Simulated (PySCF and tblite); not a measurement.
Results of a calculation; reference values are marked as such.
Stationary points of C7H5FO at GFN2-xTB, in Å:

Structure A

```
 1 O    -3.064    0.195   -0.981
 2 C    -2.373   -0.032   -0.031
 3 C    -0.883   -0.011   -0.017
 4 C    -0.168   -1.168   -0.301
 5 C     1.215   -1.156   -0.281
 6 C     1.866    0.025    0.025
 7 F     3.213    0.042    0.048
 8 C     1.175    1.190    0.307
 9 C    -0.207    1.166    0.285
10 H    -2.817   -0.287    0.956
11 H    -0.695   -2.079   -0.543
12 H     1.787   -2.044   -0.500
13 H     1.717    2.094    0.537
14 H    -0.765    2.066    0.497
```

Structure B

```
 1 O    -3.061    0.943    0.082
 2 C    -2.357   -0.027   -0.034
 3 C    -0.888   -0.015   -0.014
 4 C    -0.167   -1.200   -0.161
 5 C     1.213   -1.183   -0.142
 6 C     1.860    0.031    0.025
 7 F     3.204    0.050    0.045
 8 C     1.170    1.224    0.173
 9 C    -0.209    1.193    0.153
10 H    -2.793   -1.037   -0.170
11 H    -0.694   -2.135   -0.290
12 H     1.792   -2.086   -0.254
13 H     1.715    2.145    0.300
14 H    -0.787    2.098    0.264
```

Level: PBE0/pcSseg-1 + D3(BJ), IEF-PCM dimethylsulfoxide on GFN2-xTB stationary points, with GFN2-xTB thermal terms.

Q: Which structure is a saddle point, and along which motion?

A: A: one imaginary mode (140i cm⁻¹ at GFN2-xTB, mostly on O1, H10, C2), along the rotation about the C3–C2 bond (torsion C4–C3–C2–O1 from -180° to 0°, rising).

Q: Give their symmetry and energies above the lowest.

A: A Cs, 10.1 kcal/mol; B Cs, 0.0 kcal/mol.

Timing: the calculation behind this (14 atoms in its input) needed 53 s of wall time on one thread of Arm Neoverse V1, with a peak memory of 0.9 GiB. The host was shared with other jobs.
